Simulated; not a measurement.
Consider the ligand exchange at the Al–C bond: `C#[C][Al]([CH3])[F]` + CH₃OH → `C[O][Al]([CH3])[F]` + `C#C`.

Program: an electronic-structure code. Geometries: PBE0-D4/def2-TZVP. ΔE: electronic, gas phase. CCSD(T)/CBS adds triple-zeta CCSD(T) − MP2 to the extrapolated MP2 energy (def2 sets, frozen cores). This one scheme is used for every species. Functionals use def2-TZVPP. One conformer a species, not always the lowest.

Problem. Is it downhill or uphill in electronic energy at CCSD(T)/CBS, and by how much? (An estimate is asked.)

Solution. Computed: Downhill: ΔE = -17.8 kcal/mol.

Problem. What do these levels give: LDA (SPW92), revPBE-D4, r2SCAN0-D4, CAM-B3LYP-D4, ωB97X-V, PBE, revPBE, PBE0, SCS-MP2/def2-TZVPP, HF/def2-QZVPP, MP2/CBS(def2), CCSD/CBS(def2)? (An estimate is asked.)

Solution. The calculation gave: LDA (SPW92) -18.6, revPBE-D4 -16.3, r2SCAN0-D4 -18.0, CAM-B3LYP-D4 -19.8, ωB97X-V -18.2, PBE -16.5, revPBE -15.6, PBE0 -16.7, SCS-MP2/def2-TZVPP -18.3, HF/def2-QZVPP -18.7, MP2/CBS(def2) -18.1, CCSD/CBS(def2) -18.2 kcal/mol.

Largest T1 diagnostic among the species: 0.013.

At CCSD(T), def2-SVP lies −1.4 kcal/mol from the extrapolated value and def2-TZVPP −0.0 kcal/mol. Leaving LDA and LC-ωPBE aside and taking each functional with its dispersion term where it has one, the values spread over 3.5 kcal/mol, from CAM-B3LYP-D4 to revPBE-D4. LDA lies −2.0 kcal/mol from PBE without D4.

Wall times of runs on species here (4 to 11 atoms): revPBE-D4/def2-TZVPP single point (4 runs), 0.3 to 2.7 s each; PBE0-D4/def2-TZVP vibrational analysis (4 runs), 6 s to 2.6 min each. They ran on 2 to 4 threads of Arm Neoverse V2 (where recorded). Some hosts were shared, so the times are rough. The program was a development build.
